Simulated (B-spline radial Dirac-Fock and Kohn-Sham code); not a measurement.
Core and valence levels of Th⁸⁸⁺

System: thorium as Th⁸⁸⁺, configuration 1s2; nuclear rms radius 5.7848 fm (A = 232).

Calculated with a radial finite-basis atomic code, using Dirac-Fock (average of configuration) total-energy differences with a finite nucleus, the Breit interaction including its frequency dependence, and self-energy and vacuum-polarisation corrections. Correlation and solid-state effects are left out. Energies are counted from the vacuum level.

All terms are in eV, carry their sign (relaxation lowers the binding energy) and add up to the binding energy; ⟨r⟩ is the mean radius of the orbital in the initial state.

```csv
subshell,−ε (Koopmans),relaxation,Breit,QED,binding energy,⟨r⟩ (bohr)
K (1s),123634.0,-2.42,-305.63,-242.43,123083.5,0.014
```

For the deepest level, K (1s), the Breit terms make up -0.248 % of the binding energy, QED -0.197 % and orbital relaxation -0.002 %.

Going to the tabulated ground configuration of the next ion removes an electron from K (1s), computed at 123083.5 eV. NIST lists 123091 ± 0.6 eV as the ionisation energy of this species (theoretical), +7.46 eV from the computed value.
